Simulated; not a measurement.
The gradient vanishes at this geometry of CBr2.

```xyz
3

C      0.0000     0.0000     0.0000
Br     0.0000     0.0000     2.1218
Br     0.0000     0.0000    -2.1218
```
Charge 0, spin multiplicity 1.

Is this stationary point a minimum or a saddle point for PBE/def2-TZVP, restricted as run? Give the evidence from the Hessian.

Saddle of order 2, 511i, 511i cm⁻¹. Vibrational wavenumbers (cm⁻¹): 511i, 511i, 156, 201. The lowest imaginary mode moves mainly C1. Stepping along it and relaxing lowers the energy by 58.5 kcal/mol: the bonds are kept, in a shape that is bent, 110° (that point against this one: Br–C 1.91 against 2.12 Å; sorted bond angles differing by up to 70°), and the point group is then C2v (minimum). The multiplicity was held at 1; other spin states were not compared, and one may lie lower.
